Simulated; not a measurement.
System: C$_{2}$H$_{7}$AlO, charge 0, multiplicity 1. 
Coordinates optimised at B3LYP-D3(BJ)/def2-TZVP:
SMILES: [CH3][Al]([CH3])[OH]
```xyz
11

C      1.7789    -0.7420     0.1083
Al    -0.0081     0.0485    -0.0045
C     -1.6499    -1.0012     0.0396
O     -0.2085     1.7391    -0.1494
H      1.9033    -1.2902     1.0475
H      2.5830    -0.0054     0.0479
H      1.9354    -1.4693    -0.6945
H     -2.5387    -0.3714    -0.0275
H     -1.6839    -1.7191    -0.7856
H     -1.7218    -1.5872     0.9610
H      0.5212     2.3589    -0.1823
```

Wanted: vertical ionisation energy (to the doublet state of charge +1; each state is the SCF solution reached for its spin), in eV. Correlated levels leave the core frozen unless marked. Open shells are spin-unrestricted. No spin-orbit coupling. No relativistic terms. CBS(X,Y): correlation extrapolated as X^-3; Hartree-Fock from the larger set. [CCSD(T)-MP2]/basis is that difference in the basis named.

RI-MP2/CBS(aug-cc-pV(T+d)Z,aug-cc-pV(Q+d)Z)+[CCSD(T)-MP2]/aug-cc-pV(T+d)Z gives 10.16 eV.

Problem. Another calculation gave 9.84 eV. Which level was it?
A. SVWN5/def2-TZVPD
B. PBE0/def2-TZVPD
C. PBE/def2-TZVPD
D. BHLYP/def2-TZVPD

Solution. D, BHLYP/def2-TZVPD. The others give 9.39 (PBE), 9.56 (SVWN5), 9.70 (PBE0) eV.
